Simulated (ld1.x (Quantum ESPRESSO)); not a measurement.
Building the TM potential for Pu (Z = 94) (PBE, scalar-relativistic).

ld1.x (Quantum ESPRESSO) 7.5 input, shortened:

```
&input
   title='Pu', zed=94., rel=1, dft='PBE', iswitch=3,
   config='[Rn] 5f5 6d1 7s2 7p0'
 /
 &inputp
   pseudotype=2, tm=.true., lloc=-2, rcloc=1.60,
   nlcc=.false.
 /
4
6S  1  0   2.00   0.00  1.95  1.95  0.0
6P  2  1   6.00   0.00  1.70  1.70  0.0
6D  3  2   1.00   0.00  3.00  3.00  0.0
5F  4  3   5.00   0.00  1.70  1.70  0.0
 &test
   configts(1)='5f5 6s2 6p6 6d1 7s2 7p0'
 /
```

Occupied shells without a wave of their own: 7s. They enter only through the test configuration that unscreens the potential.

All-electron outer shells of the reference configuration (PBE, scalar-relativistic, ld1.x):

```tsv
shell	level (eV)	outermost node (bohr)	outermost maximum (bohr)
5p	-227.43	0.39	0.67
5d	-110.20	0.41	0.76
6s	-52.01	0.75	1.29
6p	-24.68	0.85	1.54
5f	-5.15	0.42	0.98
7s	-4.38	1.67	3.34
6d	-2.19	1.02	2.33
7p	-1.13	2.13	4.86
```

Problem. Estimate the cutoffs (Ry, on a coarse ladder) from which the occupation-weighted sum of valence levels, in a spherical-Bessel basis at the reference potential, stays within 10 and 1 mRy of its value at 400 Ry.

Solution. 100 Ry and 110 Ry.

Problem. Does the potential have ghost states?

Solution. No extra level below or beside the all-electron valence levels (s, p, d, f tested).

Problem. Which valence shell sets the plane-wave cutoff?

Solution. 5f: its level needs 100 Ry to come within 1 mRy, against 55 Ry for 6p.

Its largest configuration-test error is -1119 meV (5f6 6s2 6p6 6d0 7s0 7p0), which is poor. 1 of 7 tests not solved or not reliable. Not counted: 5f6 6s2 6p6 6d0 7s1 7p1 (solver errors, printed error -2.1 eV).

Cost: the run behind this needed 2.5 s of wall time on one thread (processor not recorded).
